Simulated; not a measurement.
AlF₂ (SMILES [F][Al+][F]), charge +1, singlet, geometry from GFN2-xTB (such geometries of metal compounds can be far from the true shape).

The program was given this input:
Input:
```yaml
crystal:
  periodic: [false, false, false]
  atoms:
    - {symbol: Al, position_ang: [0.00000000, 0.00000000, 0.00000000]}
    - {symbol: F, position_ang: [0.00000000, 0.00000000, 1.61313589]}
    - {symbol: F, position_ang: [-0.00000000, -0.00000000, -1.61313589]}
basis:
  gaussian:
    orbitals: cc-pVTZ
total_charge: 1
magnetization: {spin_polarized: false}
correlation: {method: ccsd, diis_vectors: 4}
```

Problem. Give the number of basis functions at the level CCSD/cc-pVTZ.

Solution. 94

Problem. What is the computed T1 diagnostic (CCSD/cc-pVTZ)?

Solution. 0.016

Problem. What total energy does CCSD/cc-pVTZ give?

Solution. -441.251986 Ha
